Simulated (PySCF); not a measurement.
C2H7ClSi2.
InChI=1S/C2H7ClSi2/c3-5-1-4-2-5/h5H,1-2,4H2

The closed-shell ground state was solved at several levels (PySCF, density fitting, gas phase, non-relativistic). Isolated species at its PBE0-D3(BJ)/def2-SVP geometry, gas phase.

| level | basis functions | HOMO (eV) | LUMO (eV) | gap (eV) | dipole (D) |
| --- | --- | --- | --- | --- | --- |
| CAM-B3LYP/def2-SVPD | 171 | -9.25 | 0.88 | 10.13 | 1.75 |
| B97-2/pcSseg-2 | 299 | -7.71 | -0.12 | 7.59 | 1.71 |

What might PBE0/pcSseg-1 (141 basis functions) give for the same quantities?

HOMO -7.99 eV, LUMO -0.05 eV, gap 7.94 eV, dipole 1.85 D.

Over all these levels, which gives the widest orbital gap and which the narrowest?

CAM-B3LYP/def2-SVPD (range-separated hybrid) has the widest, 10.13 eV, and B97-2/pcSseg-2 (global hybrid, 21 % exact exchange) the narrowest, 7.59 eV. Functional and basis both differ between the two, so the spread mixes both effects.

How far do the dipole and the HOMO energy spread over the levels?

The dipole runs from 1.71 to 1.85 D (mean 1.77 D) and the HOMO from -9.25 to -7.71 eV.

Wall time of the runs with 12 atoms in the input: PBE0/pcSseg-1 NMR shielding, 13 s; B97-2/pcSseg-2 NMR shielding, 41 s; TDDFT CAM-B3LYP/def2-SVPD, 1.7 min. They ran on one thread of Arm Neoverse V2. This isn't a like-for-like benchmark. The hosts were shared, so the times are rough.
